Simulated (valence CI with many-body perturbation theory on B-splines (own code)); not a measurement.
**E1 transitions of Th XXVI**

Calculated by relativistic CI+MBPT: five valence electrons over a frozen Dirac-Fock core [Kr] 4d10 4f14, a basis of 11 s, 11 p, 10 d, 8 f, 5 g, 2 h functions for each j, with the one-electron correlation potential Σ1, the two-electron term Σ2, the three-electron term Σ3, Breit, model QED; selected CI, second order for the rest, scaled by the run's own slope (own B-spline code, finite nucleus).

No measured levels were compared; by estimate levels hold to about 250 cm⁻¹ or 0.2 % of their energy and the worst to 1 %, as in measured heavy ions of charge 2 to 7; those with d or f electrons hold less well. The list stops below the first excitations out of the core.

Lines 1 to 22 of 22 in falling wavelength, among levels below 130.80 eV, chosen from the strongest by gf and those to the six lowest levels. Wavelengths and rates use the calculated energies, so an error of 2000 cm⁻¹ moves a line at 8675 Å by 17 % and its rate by three times that or more. Electric multipoles are in the length gauge, E1 and E2 with the static RPA response of the core. Weak lines are less certain than strong ones. Lines between different terms over intervals too small for the method are left out, as are lines whose strength nearly cancels. The highest levels of a list are the least certain.

Levels are named by their leading jj configuration (3d3/2^4 stands for four electrons in 3d with j = 3/2), which in mixed levels can hold well under half, so a name can repeat and another be missing.

| λ vac (Å) | Upper | Lower | A (s⁻¹) | log gf | Branch % |
| --- | --- | --- | --- | --- | --- |
| 8675 | (5s 5p1/2^2 5p3/2^2) J=5/2 | (5s^2 5p3/2^3) J=3/2 | 1.49e+02 | -5.00 | 0.0 |
| 1656 | (5s^2 5p3/2^3) J=3/2 | (5s^2 5p1/2^2 5d5/2) J=5/2 | 1.31e+04 | -4.67 | 0.4 |
| 1486 | (5s 5p1/2^2 5p3/2^2) J=1/2 | (5s^2 5p3/2^3) J=3/2 | 2.68e+05 | -3.75 | 0.0 |
| 1328 | (5s 5p1/2^2 5p3/2^2) J=3/2 | (5s^2 5p3/2^3) J=3/2 | 6.51e+05 | -3.16 | 0.0 |
| 622.1 | (5s^2 5p3/2^3) J=3/2 | (5s^2 5p1/2^2 5d3/2) J=3/2 | 8.90e+04 | -4.68 | 2.6 |
| 350.8 | (5s^2 5p1/2^2 5d3/2) J=3/2 | (5s^2 5p1/2 5p3/2^2) J=1/2 | 1.31e+06 | -4.01 | 0.0 |
| 315.1 | (5s^2 5p1/2^2 5d3/2) J=3/2 | (5s^2 5p1/2 5p3/2^2) J=5/2 | 6.65e+07 | -2.40 | 0.6 |
| 291.8 | (5s^2 5p1/2^2 5d3/2) J=3/2 | (5s^2 5p1/2 5p3/2^2) J=3/2 | 5.48e+06 | -3.55 | 0.0 |
| 239.4 | (5s^2 5p1/2^2 5d5/2) J=5/2 | (5s^2 5p1/2 5p3/2^2) J=5/2 | 7.13e+08 | -1.43 | 0.9 |
| 225.7 | (5s^2 5p1/2^2 5d5/2) J=5/2 | (5s^2 5p1/2 5p3/2^2) J=3/2 | 9.76e+08 | -1.35 | 1.2 |
| 204.2 | (5s 5p1/2^2 5p3/2^2) J=5/2 | (5s^2 5p1/2 5p3/2^2) J=5/2 | 4.65e+09 | -0.76 | 2.5 |
| 194.9 | (5s 5p1/2^2 5p3/2^2) J=1/2 | (5s^2 5p1/2 5p3/2^2) J=1/2 | 1.69e+10 | -0.71 | 10.4 |
| 194.2 | (5s 5p1/2^2 5p3/2^2) J=5/2 | (5s^2 5p1/2 5p3/2^2) J=3/2 | 7.00e+09 | -0.62 | 3.8 |
| 191.9 | (5s 5p1/2^2 5p3/2^2) J=3/2 | (5s^2 5p1/2 5p3/2^2) J=1/2 | 5.80e+04 | -5.89 | 0.0 |
| 180.7 | (5s 5p1/2^2 5p3/2^2) J=3/2 | (5s^2 5p1/2 5p3/2^2) J=5/2 | 2.03e+10 | -0.40 | 6.0 |
| 175.2 | (5s 5p1/2^2 5p3/2^2) J=1/2 | (5s^2 5p1/2 5p3/2^2) J=3/2 | 2.01e+07 | -3.73 | 0.0 |
| 172.8 | (5s 5p1/2^2 5p3/2^2) J=3/2 | (5s^2 5p1/2 5p3/2^2) J=3/2 | 6.83e+09 | -0.91 | 2.0 |
| 127.6 | (5s^2 5p1/2^2 5d3/2) J=3/2 | (5s^2 5p1/2^2 5p3/2) J=3/2 | 1.14e+10 | -0.95 | 99.4 |
| 113.1 | (5s^2 5p1/2^2 5d5/2) J=5/2 | (5s^2 5p1/2^2 5p3/2) J=3/2 | 8.06e+10 | -0.03 | 98.0 |
| 104.6 | (5s 5p1/2^2 5p3/2^2) J=5/2 | (5s^2 5p1/2^2 5p3/2) J=3/2 | 1.73e+11 | 0.23 | 93.7 |
| 98.86 | (5s 5p1/2^2 5p3/2^2) J=1/2 | (5s^2 5p1/2^2 5p3/2) J=3/2 | 1.46e+11 | -0.37 | 89.6 |
| 98.09 | (5s 5p1/2^2 5p3/2^2) J=3/2 | (5s^2 5p1/2^2 5p3/2) J=3/2 | 3.10e+11 | 0.25 | 92.0 |

Timing: the run behind this took 2.1 min of wall time on one thread of Arm Neoverse V2. The host was shared with other jobs.
